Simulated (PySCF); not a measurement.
C3H5F3O, SMILES C(C)OC(F)(F)F. Atoms are numbered in the order given.

```xyz
12

C      2.7178     0.1103    -0.5870
C      1.2330     0.1076    -0.8769
O      0.5440    -0.0422     0.3747
C     -0.7924    -0.0475     0.3219
F     -1.2900     1.0953    -0.1842
F     -1.2713    -1.0437    -0.4445
F     -1.2663    -0.2006     1.5502
H      3.0198    -0.8315    -0.1051
H      3.2819     0.2212    -1.5253
H      2.9803     0.9440     0.0812
H      0.9126     1.0503    -1.3498
H      0.9526    -0.7271    -1.5399
```
Charge 0, spin multiplicity 1.

Coordinates come from a ωB97X-D3(BJ)/def2-SVP optimisation. Other conformers were not sampled.

The numbers are results of B3LYP/def2-TZVP in PySCF, not measurements.

ESP charges are fitted to the potential on shells at 1.4 to 2.0 van der Waals radii. Atomic charges (e):

| atom | ESP fit | Mulliken | IAO | Löwdin | meta-Löwdin |
|---|---|---|---|---|---|
| C1 | -0.44 | -0.31 | -0.41 | -0.30 | -0.32 |
| C2 | 0.28 | -0.04 | -0.04 | -0.31 | 0.02 |
| O3 | -0.33 | -0.26 | -0.38 | 0.25 | -0.37 |
| C4 | 0.57 | 0.58 | 0.98 | -0.85 | 0.93 |
| F5 | -0.19 | -0.19 | -0.30 | 0.18 | -0.29 |
| F6 | -0.19 | -0.19 | -0.30 | 0.18 | -0.29 |
| F7 | -0.15 | -0.16 | -0.27 | 0.22 | -0.26 |
| H8 | 0.14 | 0.12 | 0.15 | 0.13 | 0.12 |
| H9 | 0.12 | 0.11 | 0.15 | 0.13 | 0.12 |
| H10 | 0.14 | 0.12 | 0.15 | 0.13 | 0.12 |
| H11 | 0.03 | 0.12 | 0.14 | 0.13 | 0.11 |
| H12 | 0.03 | 0.12 | 0.14 | 0.13 | 0.11 |

**Question.** Give the Mayer and Wiberg (Löwdin basis) orders of the bonds. (An estimate is asked for; the answer gives what the named calculation found.)

**Answer.** 
| bond | Mayer | Wiberg |
|---|---|---|
| C1–C2 | 0.99 | 1.33 |
| C2–O3 | 0.88 | 1.34 |
| O3–C4 | 1.23 | 1.68 |
| C4–F5 | 1.11 | 1.74 |
| C4–F6 | 1.11 | 1.74 |
| C4–F7 | 1.17 | 1.80 |
| C1–H8 | 0.97 | 0.90 |
| C1–H9 | 0.96 | 0.90 |
| C1–H10 | 0.97 | 0.90 |
| C2–H11 | 0.96 | 0.88 |
| C2–H12 | 0.96 | 0.88 |
